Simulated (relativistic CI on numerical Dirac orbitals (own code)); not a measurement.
Sensitivity of the levels of At27+ to α and to the nuclear radius

Computed by Dirac-Coulomb-Breit CI, KLI orbitals optimised for each configuration, derivatives by finite differences, unscaled Slater integrals, QED left out (own radial code, finite nucleus).

Configurations in the expansion (outside the closed core [Ar] 3d10 4s2): 4p6 4d10 4f12, 4p6 4d10 4f11 5s, 4p6 4d10 4f10 5s2, 4p6 4d9 4f13, 4p6 4d10 4f11 5p, 4p6 4d8 4f14, 4p6 4d10 4f11 5d, 4p5 4d10 4f13. Levels of other configurations are missing.

With x = (α/α₀)² − 1 an excitation energy changes as ω = ω₀ + qx; K = 2q/ω₀ is the relative enhancement. Terms are leading LS components, so labels can repeat. The field-shift factor is F = δν/δ⟨r²⟩ for the transition from the lowest level.

Lowest level 4p6 4d10 4f12 3H_6.

| Level | ω₀ (cm⁻¹) | q (cm⁻¹) | F (GHz/fm²) |
| --- | --- | --- | --- |
| 4p6 4d10 4f12 3F_4 | 11183 | -1752 | 0.0737 |
| 4p6 4d10 4f12 1D_2 | 46104 | 5152 | 1.1 |
| 4p6 4d10 4f12 3H_5 | 50872 | 48840 | 3.96 |
| 4p6 4d10 4f12 3F_4 | 62667 | 49860 | 4.22 |
| 4p6 4d10 4f12 3F_3 | 66414 | 49400 | 4.24 |
| 4p6 4d10 4f12 3P_2 | 100091 | 50240 | 4.88 |
| 4p6 4d10 4f12 3P_0 | 103176 | 11330 | 2.58 |
| 4p6 4d10 4f12 3H_4 | 111318 | 98740 | 8.15 |
| 4p6 4d10 4f12 1I_6 | 114762 | 44640 | 4.8 |
| 4p6 4d10 4f12 3P_1 | 124471 | 49650 | 5.24 |
| 4p6 4d10 4f12 1D_2 | 149555 | 92010 | 8.35 |
| 4p6 4d10 4f12 1S_0 | 235387 | 86500 | 9.87 |
| 4p6 4d10 4f11 5s 5I°_8 | 790185 | -821200 | 1760 |

At this charge transitions that keep the count of f electrons are usually good to a few per cent. Terms inside the open d or f shell come out 10 to 20 % too wide with unscaled integrals. Levels that differ in their count of f electrons can be misplaced by several ten thousand cm⁻¹, since the correlation energy of f electrons is missing or only estimated; rates across such gaps can be off by orders of magnitude.

Question: Which transition from the lowest level has the largest |K|?

Answer: 4p6 4d10 4f11 5s 5I°_8 at 790185 cm⁻¹, K = -2.08.
